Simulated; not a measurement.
Relaxation of CH6B2S (10 atoms, charge 0, multiplicity 1), to a largest force component of 0.02 eV/Å in at most 40 steps.

Computed with RKS PBE/6-31G* in the program.

```xyz
10
Properties=species:S:1:pos:R:3
B -0.776 1.274 -0.045
C -0.297 0.061 0.757
B 0.932 -0.564 0.005
S 0.971 -2.316 -0.647
H -1.226 1.177 -1.177
H -0.841 2.403 0.445
H 0.031 0.384 1.782
H -1.065 -0.673 0.827
H 1.952 0.092 -0.083
H 0.403 -1.890 -1.862
```

Question: Where does it end, and by what steps?

Answer: The forces met the threshold. The force dipped under the threshold on the way, but the program's further checks kept it going. After 19 steps the energy has fallen by 1.006 eV; S4 moved furthest, 0.87 Å.

```json
{"step": "0", "energy less start (eV)": "0.0000", "largest force component (eV/Å)": "1.498", "accepted": "yes"}
{"step": "1", "energy less start (eV)": "-0.1071", "largest force component (eV/Å)": "0.841", "accepted": "yes"}
{"step": "2", "energy less start (eV)": "-0.2580", "largest force component (eV/Å)": "0.745", "accepted": "yes"}
{"step": "3", "energy less start (eV)": "-0.4916", "largest force component (eV/Å)": "1.024", "accepted": "yes"}
{"step": "4", "energy less start (eV)": "-0.6968", "largest force component (eV/Å)": "1.274", "accepted": "yes"}
{"step": "5", "energy less start (eV)": "-0.9147", "largest force component (eV/Å)": "0.565", "accepted": "yes"}
{"step": "6", "energy less start (eV)": "-0.9093", "largest force component (eV/Å)": "1.440", "accepted": "no"}
{"step": "7", "energy less start (eV)": "-0.9627", "largest force component (eV/Å)": "0.270", "accepted": "yes"}
{"step": "8", "energy less start (eV)": "-0.9832", "largest force component (eV/Å)": "0.115", "accepted": "yes"}
{"step": "9", "energy less start (eV)": "-0.9941", "largest force component (eV/Å)": "0.263", "accepted": "yes"}
{"step": "10", "energy less start (eV)": "-1.0023", "largest force component (eV/Å)": "0.097", "accepted": "yes"}
{"step": "11", "energy less start (eV)": "-1.0038", "largest force component (eV/Å)": "0.114", "accepted": "yes"}
{"step": "12", "energy less start (eV)": "-1.0040", "largest force component (eV/Å)": "0.094", "accepted": "yes"}
{"step": "13", "energy less start (eV)": "-1.0054", "largest force component (eV/Å)": "0.061", "accepted": "yes"}
{"step": "14", "energy less start (eV)": "-1.0056", "largest force component (eV/Å)": "0.024", "accepted": "yes"}
{"step": "15", "energy less start (eV)": "-1.0057", "largest force component (eV/Å)": "0.020", "accepted": "yes"}
{"step": "16", "energy less start (eV)": "-1.0059", "largest force component (eV/Å)": "0.026", "accepted": "yes"}
{"step": "17", "energy less start (eV)": "-1.0059", "largest force component (eV/Å)": "0.031", "accepted": "yes"}
{"step": "18", "energy less start (eV)": "-1.0060", "largest force component (eV/Å)": "0.021", "accepted": "yes"}
{"step": "19", "energy less start (eV)": "-1.0060", "largest force component (eV/Å)": "0.011", "accepted": "yes"}
```

```xyz
10
Properties=species:S:1:pos:R:3
B -0.762 1.229 -0.124
C -0.366 -0.030 0.712
B 1.020 -0.433 0.075
S 1.246 -1.691 -1.188
H -1.577 1.145 -1.011
H -0.219 2.289 0.067
H -0.148 0.266 1.756
H -1.108 -0.843 0.664
H 2.043 0.128 0.370
H -0.046 -2.111 -1.318
```

Whether the end is a true minimum wasn't checked by a vibrational analysis.

Time of the run: 25 s on 1 thread of Intel(R) Xeon(R) 6975P-C (Granite Rapids) (shared host), peak memory 0.14 GiB.
